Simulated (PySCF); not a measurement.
## Vertical ionisation from total energies

System: H2Al2F4 as the hydride-bridged isomer Al2(μ-H)2F4 (all four F terminal), singlet, at a GFN2-xTB geometry (such geometries of metal compounds can be far from the true shape). Level: DF-B3LYP/def2-SV(P) in PySCF. Sums are taken with unrounded values, so a last digit can differ.

Total energies at one geometry, open shells unrestricted:

```tsv
state	E (Eh)
charge +0, multiplicity 1	-885.30782
charge +1, multiplicity 2	-884.83879
charge +0, multiplicity 3	-885.05014
```

The neutral's highest filled level lies at -10.24 eV.

Task: Work out the vertical ionisation energy, the singlet-triplet gap and compare with the orbital energy.

Result: IP = E(+1) - E(0) = 0.46903 Eh × 27.2114 eV/Eh = 12.76 eV. The triplet lies 0.25768 Eh = 7.01 eV above the singlet. The orbital estimate -ε(HOMO) = 10.24 eV lies 2.52 eV below this method's own energy difference; for the exact functional the two agree, and approximate functionals with little or no exact exchange put the level too high. All are values of this method in this basis, for the states on which the SCF converged; none is measured.
